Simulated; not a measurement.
`C[C](C)(C)[Ge]([F])([F])[F]` and `C[C](C)(C)[Ge]([F])([F])[C](C)(C)C` differ in one atom or group.

PBE0-D4/def2-TZVP geometries, multiplicity 1.

Scalar relativity is left out up to krypton.

```tsv
property	`C[C](C)(C)[Ge]([F])([F])[F]`
LUMO energy (ωB97M-V/def2-TZVPP) / eV	1.74
HOMO–LUMO gap (PBE0/def2-TZVPP) / eV	8.82
HOMO–LUMO gap (ωB97M-V/def2-TZVPP) / eV	12.88
HOMO–LUMO gap (PBE/def2-TZVPP) / eV	6.43
size of the dipole moment (ωB97M-V/def2-TZVPP) / D	4.12
HOMO energy (B3LYP/def2-TZVPP) / eV	-8.79
```

Q: Give the same properties after the change, and the shifts. (Estimate.)

A: The calculation gave: 
```tsv
property	`C[C](C)(C)[Ge]([F])([F])[C](C)(C)C`	shift
LUMO energy (ωB97M-V/def2-TZVPP) / eV	2.08	0.34
HOMO–LUMO gap (PBE0/def2-TZVPP) / eV	8.06	-0.76
HOMO–LUMO gap (ωB97M-V/def2-TZVPP) / eV	11.72	-1.16
HOMO–LUMO gap (PBE/def2-TZVPP) / eV	5.99	-0.44
size of the dipole moment (ωB97M-V/def2-TZVPP) / D	3.22	-0.90
HOMO energy (B3LYP/def2-TZVPP) / eV	-7.35	1.44
```

With PBE0 the HOMO rises by 1.43 eV and the LUMO rises by 0.68 eV, so the gap narrows by about 0.75 eV. PBE moves the HOMO by 1.31 eV and ωB97M-V by 1.50 eV. Dipoles are sizes alone; their direction can turn.

B3LYP here is the variant with VWN-RPA as its local correlation; programs differ in this.

Positive LUMOs are unbound, so they and the gaps depend on the basis.

Wall times of runs on species here (17 to 29 atoms): PBE0-D4/def2-TZVPP single point (2 runs), 3.7 to 11 s each; PBE0-D4/def2-TZVP relaxation (2 runs), 19 to 47 s each. They ran on one NVIDIA H100 GPU, with 3 to 11 threads of AMD EPYC 7R13 (where recorded). Some hosts and some GPUs were shared with other jobs. The program was a development build.
